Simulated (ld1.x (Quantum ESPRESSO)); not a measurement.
**Pseudopotential generation for Es (Z = 99): PAW, LDA (PZ), scalar-relativistic.**

```json
{
  "Element": "Es",
  "Generator": "ld1.x (Quantum ESPRESSO) 7.5",
  "Type": "PAW",
  "Functional": "LDA (PZ)",
  "Relativity": "scalar-relativistic",
  "Frozen core": "[Xe] 4f14 5d10 6s2",
  "Valence charge": "19",
  "Reference configuration": "5f11 6p6 6d0 7s1 7p0 (charge +1)",
  "Partial waves": "7s (bound): rcut 3.15, rcutus 3.40 bohr; 7s channel at 3.85 Ry: rcut 3.15, rcutus 3.40 bohr; 6p (bound): rcut 2.35, rcutus 2.65 bohr; 7p (bound, empty): rcut 2.35, rcutus 2.65 bohr; 6d (bound, empty): rcut 3.25, rcutus 4.10 bohr; 6d channel at 3.1 Ry: rcut 3.25, rcutus 4.10 bohr; 5f (bound): rcut 0.70, rcutus 1.00 bohr; 5f channel at 0.4 Ry: rcut 0.70, rcutus 1.00 bohr",
  "Local potential": "all-electron potential smoothed inside 1.35 bohr (lloc = -1)",
  "Core correction": "a·sin(br)/r model core inside 0.70 bohr",
  "Augmentation charge": "PSQ, inside the norm-conserving radii"
}
```

All-electron outer shells of the reference configuration (LDA (PZ), scalar-relativistic, ld1.x):

```
shell  level (eV)  outermost node (bohr)  outermost maximum (bohr)
   5d     -138.28                   0.38                      0.69
   6s      -65.30                   0.67                      1.15
   6p      -31.57                   0.77                      1.43
   5f      -11.50                   0.38                      0.84
   7s       -9.78                   1.52                      3.02
   6d       -6.64                   0.93                      2.24
   7p       -5.26                   1.99                      4.23
```

Question: Is a potential produced?

Answer: No. ld1.x (Quantum ESPRESSO) 7.5 stopped with "find_q: too many iterations": no Bessel wave vectors were found for the pseudised augmentation function at its matching radius.

The run behind this lasted 0.31 s of wall time on one thread (processor not recorded).
